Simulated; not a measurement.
```yaml
crystal:
  periodic: [false, false, false]
  atoms:
    - {symbol: Ti, position_ang: [0.152399, -0.065852, -0.234483]}
    - {symbol: O, position_ang: [0.657511, 0.444426, 1.418813]}
    - {symbol: C, position_ang: [0.496457, 0.310841, 2.801629]}
    - {symbol: C, position_ang: [-0.910752, -0.126421, 3.179339]}
    - {symbol: H, position_ang: [1.237202, -0.417821, 3.189836]}
    - {symbol: H, position_ang: [0.733564, 1.282365, 3.280794]}
    - {symbol: H, position_ang: [-1.013066, -0.216813, 4.272822]}
    - {symbol: H, position_ang: [-1.652827, 0.606488, 2.820542]}
    - {symbol: H, position_ang: [-1.149929, -1.098683, 2.719125]}
    - {symbol: O, position_ang: [1.484276, -0.835457, -1.189601]}
    - {symbol: C, position_ang: [2.865632, -0.970523, -1.356661]}
    - {symbol: C, position_ang: [3.612413, 0.280262, -0.921031]}
    - {symbol: H, position_ang: [3.226911, -1.846283, -0.779634]}
    - {symbol: H, position_ang: [3.077776, -1.188374, -2.422480]}
    - {symbol: H, position_ang: [4.700445, 0.160133, -1.049003]}
    - {symbol: H, position_ang: [3.286032, 1.148233, -1.516794]}
    - {symbol: H, position_ang: [3.405644, 0.497583, 0.139507]}
    - {symbol: N, position_ang: [-0.534491, 1.469558, -1.106428]}
    - {symbol: C, position_ang: [-0.927185, 2.710723, -0.487058]}
    - {symbol: C, position_ang: [-0.650489, 1.466004, -2.545727]}
    - {symbol: H, position_ang: [-0.341021, 3.569341, -0.877867]}
    - {symbol: H, position_ang: [-0.769489, 2.662784, 0.601165]}
    - {symbol: H, position_ang: [-1.997787, 2.943393, -0.670270]}
    - {symbol: H, position_ang: [-0.299193, 0.506847, -2.960400]}
    - {symbol: H, position_ang: [-1.700978, 1.611368, -2.874944]}
    - {symbol: H, position_ang: [-0.047380, 2.273628, -3.012066]}
    - {symbol: N, position_ang: [-1.287974, -1.304148, -0.124159]}
    - {symbol: C, position_ang: [-0.980904, -2.700216, 0.082985]}
    - {symbol: C, position_ang: [-2.700742, -1.028879, -0.184728]}
    - {symbol: H, position_ang: [-1.390483, -3.081788, 1.043423]}
    - {symbol: H, position_ang: [0.110024, -2.862375, 0.093423]}
    - {symbol: H, position_ang: [-1.399874, -3.338600, -0.723826]}
    - {symbol: H, position_ang: [-2.875735, 0.040645, -0.377505]}
    - {symbol: H, position_ang: [-3.199014, -1.607520, -0.992106]}
    - {symbol: H, position_ang: [-3.216964, -1.294877, 0.763365]}
basis:
  gaussian: {orbitals: def2-TZVP}
magnetization: {spin_polarized: true, initial_magnetization: 2}
hamiltonian: {xc: pbe0, dispersion: d4}
scf: {omitted_lower_state_checks: [starts]}
output: {orbitals: {seedname: orbitals}}
```

```sh
$ dft run in.yaml --threads 4 --pin off --events-out ev --progress --plain --max-ram 6963MiB
```

(1) Does this run fit into the memory that it is given?

Results:

(1) No. It has 549 basis functions, and the program plans for 10 GiB where 7 GiB are given.

The PBE0-D4/def2-TZVP single point behind this (35 atoms in its input) lasted 12 s of wall time on 4 threads of AMD EPYC 7B13. The host was shared, and the program was a development build.
